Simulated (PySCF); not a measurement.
Members of one series of related molecules.

All values: CAM-B3LYP/def2-SVPD (PySCF) at PBE0-D3(BJ)/def2-SVP geometries, gas phase, one conformer each. Core orbitals are frozen in the response; Δα² is half the sum of the squared differences of the principal polarisabilities.

Task: Rank by mean static polarisability, lowest first.
A. `O=C[SiH]1NCCN1`
B. `CN(C)[SiH]1NCCN1`
C. `[SiH3]O[SiH]1NCCN1`
D. `ClB(Cl)[SiH]1NCCN1`
E. `NC[SiH]1NCCN1`

Result: A (11.45 Å³), E (12.47 Å³), C (13.27 Å³), B (14.14 Å³), D (15.37 Å³).

Task: Rank by vertical ionisation energy (ΔSCF), lowest first.
A. `ClB(Cl)[SiH]1NCCN1`
B. `CN(C)[SiH]1NCCN1`
C. `N1CCN[SiH]1CN`

Result: B (7.97 eV), C (8.31 eV), A (8.68 eV).

Task: Rank by HOMO energy, lowest first.
A. `[SiH]1(CN)NCCN1`
B. `CN(C)[SiH]1NCCN1`
C. `O=C[SiH]1NCCN1`
D. `ClB(Cl)[SiH]1NCCN1`

Result: D (-8.04 eV), C (-7.88 eV), A (-7.56 eV), B (-7.38 eV).

All values together:

| SMILES | formula | μ (D) | HOMO (eV) | LUMO (eV) | α (Å³) | Δα (Å³) | electrons | α per electron (Å³) | ΔSCF removal energy (eV) |
| --- | --- | --- | --- | --- | --- | --- | --- | --- | --- |
| O=C[SiH]1NCCN1 | C3H8N2OSi | 3.56 | -7.88 | -0.36 | 11.45 | 3.59 | 62 | 0.185 | 8.70 |
| ClB(Cl)[SiH]1NCCN1 | C2H7BCl2N2Si | 1.51 | -8.04 | -1.01 | 15.37 | 5.08 | 86 | 0.179 | 8.68 |
| [SiH3]O[SiH]1NCCN1 | C2H10N2OSi2 | 1.70 | -8.06 | 1.13 | 13.27 | 2.15 | 72 | 0.184 | 8.78 |
| NC[SiH]1NCCN1 | C3H11N3Si | 1.43 | -7.56 | 1.17 | 12.47 | 3.17 | 64 | 0.195 | 8.31 |
| CN(C)[SiH]1NCCN1 | C4H13N3Si | 0.66 | -7.38 | 1.29 | 14.14 | 3.57 | 72 | 0.196 | 7.97 |

Conformers: `[O:1]=[CH:2][SiH:3]1[NH:4][CH2:5][CH2:6][NH:7]1` with O1–C2–Si3–N4 110°, C2–Si3–N4–C5 102°, Si3–N4–C5–C6 31°, N4–C5–C6–N7 -38°, C5–C6–N7–Si3 30°; `[Cl:1][B:2]([Cl:3])[SiH:4]1[NH:5][CH2:6][CH2:7][NH:8]1` with Cl1–B2–Si4–N5 -120°, B2–Si4–N5–C6 -98°, Si4–N5–C6–C7 -35°, N5–C6–C7–N8 40°, C6–C7–N8–Si4 -29°; `[SiH3:1][O:2][SiH:3]1[NH:4][CH2:5][CH2:6][NH:7]1` with Si1–O2–Si3–N4 28°, O2–Si3–N4–C5 -131°, Si3–N4–C5–C6 29°, N4–C5–C6–N7 -38°, C5–C6–N7–Si3 32°; `[NH2:1][CH2:2][SiH:3]1[NH:4][CH2:5][CH2:6][NH:7]1` with H–N1–C2–Si3 56° and -61°, N1–C2–Si3–N4 175°, C2–Si3–N4–C5 -131°, Si3–N4–C5–C6 31°, N4–C5–C6–N7 -39°, C5–C6–N7–Si3 32°; `[CH3:1][N:2]([CH3:3])[SiH:4]1[NH:5][CH2:6][CH2:7][NH:8]1` with C1–N2–Si4–N5 109°, N2–Si4–N5–C6 105°, Si4–N5–C6–C7 30°, N5–C6–C7–N8 -38°, C6–C7–N8–Si4 31°.

Task: By how much does the ΔSCF value exceed −ε(HOMO) over the species that have both?

Result: By 0.59 to 0.82 eV, 0.70 eV on average, over 5 species.

Time and hardware: 5 timed runs behind this (TDDFT CAM-B3LYP/def2-SVPD; inputs of 15 to 21 atoms) took 4.5 to 20 min of wall time each (median 5.4 min), on one thread of various Arm Neoverse and Intel Xeon processors. The hosts were shared with other jobs.
